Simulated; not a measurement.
All-electron atom: the dysprosium ion Dy41+ in [Ar] 3d5 4s2 (not the ground configuration). Calculated with a radial shooting solver on a logarithmic mesh with Libxc functionals: Dirac Kohn-Sham, AM05, spin-unpolarised, spherical densities, point nucleus; open shells are shared between the two j in proportion to 2j + 1.

Normalised radial functions P(r) = r R(r) (large component), r in bohr:

```
   r/bohr * 3d5/2, o 4p3/2 (the largest magnitude, 2.33, reaches the edge; | marks zero, & curves that meet)
 0.001967                             &
 0.002218                             &
 0.002501                             &
  0.00282                             &
 0.003179                             &
 0.003585                             &
 0.004042                             &
 0.004557                             &
 0.005138                             *o
 0.005793                             *o
 0.006531                             *o
 0.007364                             *o
 0.008303                             *o
 0.009362                             * o
  0.01056                             * o
   0.0119                             * o
  0.01331                             *  o
  0.01501                             *  o
  0.01692                             |*  o
  0.01908                             |*   o
  0.02151                             |*    o
  0.02426                             |*    o
  0.02735                             | *    o
  0.03083                             | *     o
  0.03477                             |  *     o
   0.0392                             |   *    o
   0.0442                             |    *   o
  0.04983                             |      * o
  0.05618                             |       *o
  0.06335                             |       o *
  0.07142                             |     o      *
  0.08053                             |  o           *
  0.09007                             |o                *
   0.1016                          o  |                   *
   0.1145                       o     |                      *
   0.1291                   o         |                        *
   0.1456                 o           |                         *
   0.1641                o            |                          *
   0.1851                o            |                          *
   0.2086                   o         |                        *
   0.2352                        o    |                      *
   0.2652                             |o                 *
   0.2991                             |      o       *
   0.3372                             |           * o
   0.3802                             |       *         o
   0.4286                             |    *               o
   0.4833                             |  *                o
   0.5449                             | *               o
   0.6095                             |*            o
   0.6872                             *         o
   0.7748                             *     o
   0.8736                             *  o
    0.985                             *o
    1.111                             *o
    1.252                             &
    1.412                             &
```

3d5/2: eigenvalue -3254.7 eV, 0 radial nodes, <r> = 0.198 bohr, 90 % of the charge inside 0.304 bohr. 4p3/2 (empty): eigenvalue -1810.4 eV, 2 radial nodes at r = 0.0918, 0.262 bohr, <r> = 0.448 bohr, 90 % of the charge inside 0.638 bohr.

Time and hardware: the run behind this took 0.09 s on one thread (processor not recorded).
